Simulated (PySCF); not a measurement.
The PySCF input:
```python
from pyscf import gto, scf, mp

mol = gto.Mole()
mol.atom = '''
    C     0.00175930   -0.00079138    0.33446282
    C     0.00804284   -0.00361788    1.52903105
    C    -0.00590540    0.00265640   -1.12268107
    H     0.03996787    1.03022063   -1.47944750
    H     0.85747672   -0.55120368   -1.48748952
    H    -0.92082503   -0.46849982   -1.47793980
'''
mol.basis = 'def2-svp'
mol.spin = 1
mol.verbose = 4
mol.build()

mf = scf.UHF(mol)
mf.kernel()

pt = mp.MP2(mf, frozen=3)
pt.kernel()
print('E(MP2) = %.10f' % pt.e_tot)
```

Q: What is the computed SCF-reference dipole moment (MP2/def2-SVP (PySCF))?

A: 4.12 D

Q: Estimate the SCF-reference HOMO energy that MP2/def2-SVP returns for this input.

A: -11.16 eV

Q: Predict the SCF-reference <S^2> from MP2/def2-SVP.

A: 0.756

Q: Estimate the number of basis functions that MP2/def2-SVP returns for this input.

A: 57

These values belong to the state on which the SCF converged, which isn't shown to be the lowest.
